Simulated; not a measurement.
The numbers below are computed, except where a source is named.
Species: Cm+. Configuration: [Rn] 5f7 7s2 (the NIST ground configuration).

Level of theory: Dirac Kohn-Sham, BLYP, spin-unpolarised, spherical densities, point nucleus; open shells are shared between the two j in proportion to 2j + 1; speed of light set to 171.295 atomic units (1.25 times the physical value, a model run) (a radial shooting solver on a logarithmic mesh with Libxc functionals).

Energy parts (eV):
| part | energy |
|---|---|
| total | -818640.79 |
| kinetic | 927829.26 |
| electron-nucleus | -2041686.42 |
| Hartree | 308716.05 |
| exchange-correlation | -13499.68 |

Orbitals (lengths in bohr, moments of r in powers of bohr; <r^-3> diverges for s and p1/2; r(max) is where P^2 peaks):
| orbital | occ. | eigenvalue (eV) | r(max) | <1/r> | <r^-3> | small-component weight |
|---|---|---|---|---|---|---|
| 1s1/2 | 2 | -120397.3 | 0.008673 | 115.1 | - | 8.48e-02 |
| 2s1/2 | 2 | -22111.76 | 0.04975 | 28.48 | - | 1.97e-02 |
| 2p1/2 | 2 | -21381.62 | 0.03664 | 28.45 | - | 1.98e-02 |
| 2p3/2 | 4 | -18772.42 | 0.04227 | 23.49 | 37620 | 1.78e-02 |
| 3s1/2 | 2 | -5666.274 | 0.1379 | 10.71 | - | 6.86e-03 |
| 3p1/2 | 2 | -5322.571 | 0.1281 | 10.64 | - | 6.83e-03 |
| 3p3/2 | 4 | -4719.160 | 0.1392 | 9.317 | 9162 | 6.24e-03 |
| 3d3/2 | 4 | -4140.608 | 0.1073 | 9.243 | 1653 | 6.18e-03 |
| 3d5/2 | 6 | -4002.404 | 0.1104 | 8.930 | 1381 | 6.01e-03 |
| 4s1/2 | 2 | -1479.230 | 0.3031 | 4.723 | - | 2.52e-03 |
| 4p1/2 | 2 | -1320.597 | 0.2989 | 4.627 | - | 2.45e-03 |
| 4p3/2 | 4 | -1160.627 | 0.3202 | 4.165 | 2453 | 2.22e-03 |
| 4d3/2 | 4 | -892.1981 | 0.3071 | 4.002 | 415.4 | 2.09e-03 |
| 4d5/2 | 6 | -858.6093 | 0.3135 | 3.893 | 340.8 | 2.03e-03 |
| 4f5/2 | 6 | -497.6941 | 0.2638 | 3.653 | 87.72 | 1.82e-03 |
| 4f7/2 | 8 | -488.2518 | 0.2665 | 3.611 | 83.77 | 1.79e-03 |
| 5s1/2 | 2 | -338.1810 | 0.6197 | 2.169 | - | 8.40e-04 |
| 5p1/2 | 2 | -274.7640 | 0.6355 | 2.068 | - | 7.79e-04 |
| 5p3/2 | 4 | -234.9491 | 0.6786 | 1.888 | 609.0 | 6.96e-04 |
| 5d3/2 | 4 | -134.7719 | 0.7238 | 1.677 | 87.13 | 5.68e-04 |
| 5d5/2 | 6 | -127.8285 | 0.7384 | 1.634 | 70.73 | 5.48e-04 |
| 5f5/2 | 3 | -17.8436 | 0.8954 | 1.139 | 9.472 | 2.85e-04 |
| 5f7/2 | 4 | -16.8696 | 0.9065 | 1.120 | 8.885 | 2.77e-04 |
| 6s1/2 | 2 | -55.8866 | 1.312 | 0.9176 | - | 1.99e-04 |
| 6p1/2 | 2 | -37.5538 | 1.429 | 0.8134 | - | 1.58e-04 |
| 6p3/2 | 4 | -31.1845 | 1.548 | 0.7354 | 94.43 | 1.33e-04 |
| 7s1/2 | 2 | -9.7758 | 3.268 | 0.3392 | - | 2.96e-05 |

The highest occupied level is 7s1/2 at -9.776 eV. The density falls to 0.001 e/bohr^3 at r = 4.95 bohr.

The calculation behind this took 0.37 s of wall time on one thread (processor not recorded).
